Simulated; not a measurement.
Valence configurations of the berkelium ion Bk2+ (all share [Rn]). Method: Dirac Kohn-Sham, PBEsol, spin-unpolarised, spherical densities, point nucleus; open shells fill j = l - 1/2 first; computed with a radial shooting solver on a logarithmic mesh with Libxc functionals. Energies are relative to 5f9; eigenvalues in eV.

| valence | E (eV) | e(5f5/2) | e(5f7/2) | e(6d3/2) | e(7p1/2) | e(7p3/2) |
|---|---|---|---|---|---|---|
| 5f9 | 0.000 | -18.038 | -16.579 | - | - | - |
| 5f7 7s2 | 10.618 | -29.722 | -28.067 | - | - | - |
| 5f8 7p1 | 7.797 | -24.630 | -23.070 | - | -12.990 | - |
| 5f8 7s1 | 3.332 | -23.633 | -22.076 | - | - | - |
| 5f7 7s1 7p1 | 15.493 | -30.682 | -29.024 | - | -14.263 | - |
| 5f7 7p2 | 20.397 | -31.623 | -29.961 | - | -14.738 | - |
| 5f8.5 7s0.5 | 1.208 | -20.763 | -19.255 | - | - | - |
| 5f8 6d1 | 4.197 | -21.819 | -20.271 | -14.894 | - | - |
| 5f7.5 7s1.5 | 6.444 | -26.625 | -25.019 | - | - | - |
| 5f6.5 7p2.5 | 29.800 | -35.584 | -33.871 | - | -15.704 | -13.498 |

NIST lists [Rn] 5f9 as the ground configuration; this level of theory agrees among the configurations tried. The energies are those of spherical spin-averaged densities, not of single terms.

Run times: 10 timed runs behind this took 0.23 to 0.26 s of wall time each (median 0.24 s), on one thread (processor not recorded).
